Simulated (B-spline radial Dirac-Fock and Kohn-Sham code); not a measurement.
Binding energies of Cf³⁷⁺

System: californium as Cf³⁷⁺, configuration 1s2 2s2 2p6 3s2 3p6 3d10 4s2 4p6 4d10 4f14 5s1; nuclear rms radius 5.8435 fm (A = 251).

Input file task.json (cfg lists n, l and occupation; rrms is the nuclear radius in fm):

```json
{"items": [{
  "Z": 98,
  "q": 37,
  "cfg": [[1, 0, 2], [2, 0, 2], [2, 1, 6], [3, 0, 2], [3, 1, 6], [3, 2, 10], [4, 0, 2], [4, 1, 6], [4, 2, 10], [4, 3, 14], [5, 0, 1]],
  "A": 251,
  "rrms": 5.8435,
  "do": ["binding"]
}]}
```

Launch: `python xray_run.py task.json out`

Model: Dirac-Fock ΔSCF + Breit + QED. Program: a radial atomic solver. The model has no electron correlation. Energies are counted from the vacuum level. Subshells whose hole state is unreliable or did not converge are left out.

All terms are in eV, carry their sign (relaxation lowers the binding energy) and add up to the binding energy; ⟨r⟩ is the mean radius of the orbital in the initial state.

```csv
subshell,−ε (Koopmans),relaxation,Breit,QED,binding energy,⟨r⟩ (bohr)
K,137237.0,-91.50,-599.18,-321.86,136224.4,0.012
L1,27465.4,-47.95,-77.37,-55.67,27284.4,0.051
L2,26565.8,-53.68,-128.06,-6.26,26377.8,0.041
L3,21289.1,-46.48,-64.88,-7.75,21170.0,0.052
M1,8047.8,-21.56,-16.34,-13.15,7996.7,0.133
M2,7637.6,-22.69,-27.07,-1.93,7585.9,0.125
M3,6385.3,-19.01,-13.06,-2.20,6351.0,0.144
M4,5752.6,-22.58,-12.10,0.79,5718.7,0.124
M5,5509.4,-21.39,-8.24,0.20,5480.0,0.130
N2,2818.6,-4.97,-7.24,-0.50,2805.9,0.283
N3,2469.5,-3.64,-3.28,-0.59,2462.0,0.318
N4,2170.3,-4.05,-2.73,0.21,2163.7,0.310
N5,2106.2,-3.65,-1.75,0.06,2100.8,0.320
N6,1715.4,-4.56,-0.86,0.20,1710.2,0.300
N7,1697.7,-4.33,-0.40,0.14,1693.1,0.304
O1,1462.3,-0.48,-1.57,-1.24,1459.0,0.541
```

For the deepest level, K (1s), the Breit terms make up -0.440 % of the binding energy, QED -0.236 % and orbital relaxation -0.067 %.

Spin-orbit splittings: 2p 5207.8 eV, 3p 1234.9 eV, 3d 238.7 eV, 4p 344.0 eV, 4d 62.87 eV, 4f 17.11 eV.

Going to the tabulated ground configuration of the next ion removes an electron from O1 (5s), computed at 1459.0 eV. NIST lists 1470 ± 70 eV as the ionisation energy of this species (theoretical), +10.97 eV from the computed value, within the stated uncertainty.
